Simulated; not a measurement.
Reactions of C2H8BNO, SMILES `COB(C)N`.

Program: an electronic-structure code. Geometries: PBE0-D4/def2-TZVP. ΔE: electronic, gas phase. CCSD(T)/CBS adds triple-zeta CCSD(T) − MP2 to the extrapolated MP2 energy (def2 sets, frozen cores). This one scheme is used for every species. Elements past krypton have def2 core potentials. For Br, Ga, Sn, Te outer-core shells are correlated without core-valence functions, which leaves a few kJ/mol of doubt a bond. Scalar relativity is left out up to krypton. One conformer a species, not always the lowest.

```tsv
reaction	HF/CBS(def2) (eV)	CCSD/CBS(def2) (eV)	CCSD(T)/CBS(def2) (eV)
`COB(C)N` + H₂Te → `CB(N)[TeH]` + CH₃OH	0.87	0.66	0.63
`COB(C)N` + `[SiH3][SiH2]CCl` → `CBOC` + `N[SiH]([SiH3])CCl`	0.57	0.56	0.55
`COB(C)N` + `[Cl][Al]([Br])[Br]` → `COB(C)Br` + `[NH2][Al]([Cl])[Br]`	0.85	0.76	0.74
`COB(C)N` + `C[S][Sn][SH]` → `COB(C)S` + `C[S][Sn][NH2]`	1.16	1.05	1.03
`COB(C)N` + H₂S → `COB(N)S` + CH₄	-0.55	-0.56	-0.59
`COB(C)N` → `CBN` + `C=O`	2.06	2.29	2.28
`COB(C)N` → `CBOCN`	1.60	1.63	1.62
`COB(C)N` + `C[SiH](O)[GaH2]` → `COB(C)O` + `C[SiH](N)[GaH2]`	0.16	0.13	0.12
`COB(C)N` + Br₂ → `COB(N)Br` + `CBr`	-1.23	-1.20	-1.21
`COB(C)N` + `[CH3][GaH][NH2]` → `COB(N)N` + `[CH3][GaH][CH3]`	-0.16	-0.09	-0.07
```

Largest T1 diagnostic: 0.016, for `C[S][Sn][NH2]`.

Wall-clock times of runs on species here: PBE0-D4/def2-TZVP vibrational analysis (21 runs), 1.5 s to 5.1 min each. They ran on 2 to 4 threads of various AMD EPYC and Arm Neoverse processors (where recorded). Some shared hosts; development build.
